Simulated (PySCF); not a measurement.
Atom-mapped SMILES (the numbers label the heavy atoms): `[CH:1]#[C:2][C@@H:3]1[CH2:4][O:5][CH2:6][C@H:7]([F:8])[SiH2:9]1`. Hydrogens are named by the atom that carries them. Ha(C4), Ha(C6), Ha(Si9) are cis to C2 on the ring; Hb(C4), Hb(C6), Hb(Si9) are trans to C2 on the ring.

Geometry: PBE0-D3(BJ)/def2-SVP; GIAO absolute shieldings from PySCF 2.14.0 with density-fitted response routines, gas phase, non-relativistic, averaged over equivalent atoms.

At PBE0/pcSseg-1 (205 basis functions, 46 s wall time on 1 thread of an Arm Neoverse V1, shared host):
```
  atoms  σ (ppm)
     C2    101.7
     C7    104.1
     C1    108.0
     C4    110.6
     C6    111.0
     C3    167.7
     O5    287.2
     F8    434.4
    Si9    388.6
Hb(Si9)    26.81
 Hb(C6)    26.97
  H(C7)    26.97
 Hb(C4)    27.05
Ha(Si9)    27.21
 Ha(C6)    28.06
 Ha(C4)    28.16
  H(C1)    29.29
  H(C3)    29.32
```

What do these become at HF/pcSseg-1?

Results:


```json
{"atoms": "C2", "σ at HF/pcSseg-1": "108.9", "change": "+7.2"}
{"atoms": "C7", "σ at HF/pcSseg-1": "119.1", "change": "+15.0"}
{"atoms": "C1", "σ at HF/pcSseg-1": "110.7", "change": "+2.7"}
{"atoms": "C4", "σ at HF/pcSseg-1": "125.6", "change": "+15.0"}
{"atoms": "C6", "σ at HF/pcSseg-1": "126.6", "change": "+15.6"}
{"atoms": "C3", "σ at HF/pcSseg-1": "181.0", "change": "+13.3"}
{"atoms": "O5", "σ at HF/pcSseg-1": "320.8", "change": "+33.6"}
{"atoms": "F8", "σ at HF/pcSseg-1": "470.1", "change": "+35.7"}
{"atoms": "Si9", "σ at HF/pcSseg-1": "422.9", "change": "+34.3"}
{"atoms": "Hb(Si9)", "σ at HF/pcSseg-1": "27.50", "change": "+0.69"}
{"atoms": "Hb(C6)", "σ at HF/pcSseg-1": "27.60", "change": "+0.63"}
{"atoms": "H(C7)", "σ at HF/pcSseg-1": "27.71", "change": "+0.74"}
{"atoms": "Hb(C4)", "σ at HF/pcSseg-1": "27.71", "change": "+0.66"}
{"atoms": "Ha(Si9)", "σ at HF/pcSseg-1": "27.76", "change": "+0.55"}
{"atoms": "Ha(C6)", "σ at HF/pcSseg-1": "28.68", "change": "+0.62"}
{"atoms": "Ha(C4)", "σ at HF/pcSseg-1": "28.85", "change": "+0.69"}
{"atoms": "H(C1)", "σ at HF/pcSseg-1": "29.16", "change": "-0.13"}
{"atoms": "H(C3)", "σ at HF/pcSseg-1": "30.18", "change": "+0.86"}
```

The largest change is at F8 (fluorine on an sp3 carbon). Cost: 205 basis functions, 18 s wall time on 1 thread of an Arm Neoverse V1, shared host. The order of the carbon signals changes between the two levels.
